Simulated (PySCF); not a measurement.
PySCF was given this input:
```python
from pyscf import gto, scf, dft, solvent

mol = gto.Mole()
mol.atom = '''
    B    -0.00000000   -0.00000000   -1.06806587
    Cl    0.00000000    0.00000000    0.44524708
    H    -0.00000000   -0.00000000   -2.22887096
'''
mol.basis = '6-31g*'
mol.charge = 1
mol.verbose = 4
mol.build()

mf = dft.RKS(mol)
mf.xc = 'b3lyp'
mf = mf.PCM()
mf.with_solvent.method = 'COSMO'
mf.with_solvent.eps = 78.3553
mf.kernel()
mf.analyze()
```

Question: What does this run give for the total energy, HOMO-LUMO gap, nuclear repulsion energy, HOMO energy?

Answer: 
```yaml
total_energy: -485.4064 Eh
HOMO-LUMO gap: 9.51 eV
nuclear_repulsion_energy: 35.3664 Eh
HOMO energy: -13.21 eV
```
